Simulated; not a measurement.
Ga, 31 electrons, occupied as [Ar] 3d10 4s2 4p1. Calculated with a radial shooting solver on a logarithmic mesh with Libxc functionals: scalar-relativistic Kohn-Sham, exchange-only LDA, spin-polarised, spherical densities, point nucleus; open shells are filled with parallel spins first.

Normalised radial functions P(r) = r R(r), r in bohr:

```
   r/bohr * 3p up, o 3d down, + 4s down (the largest magnitude, 1.31, reaches the edge; | marks zero, & curves that meet)
 0.003297                             &+
 0.004398                             &+
 0.005819                             &+
 0.007761                             &+
  0.01035                             o*+
   0.0137                             o*+
  0.01827                             o &
  0.02436                             o +*
  0.03224                             o + *
  0.04299                             o +    *
  0.05734                             +o       *
  0.07587                            +| o         *
   0.1012                          +  |  o          *
    0.135                         +   |    o        *
   0.1786                         +   |        &
   0.2382                            +*            o
   0.3177                 *           |  +              o
   0.4203      *                      |     +               o
   0.5606  *                          |     +                o
   0.7418     *                       | +                  o
   0.9894             *          +    |               o
     1.32                 +   *       |          o
    1.746              +           *  |      o
    2.329               +            *|  o
    3.106                   +         *o
     4.11                        +    &
    5.481                           + &
    7.311                            +&
    9.673                             &
     12.9                             &
```

3p up: eigenvalue -97.174 eV, 1 radial node at r = 0.240 bohr, <r> = 0.680 bohr, 90 % of the charge inside 1.05 bohr. 3d down: eigenvalue -17.940 eV, 0 radial nodes, <r> = 0.811 bohr, 90 % of the charge inside 1.40 bohr. 4s down: eigenvalue -7.636 eV, 3 radial nodes at r = 0.0627, 0.260, 0.807 bohr, <r> = 2.33 bohr, 90 % of the charge inside 3.57 bohr.

Cost: the calculation behind this took 0.18 s of wall time on one thread (processor not recorded).
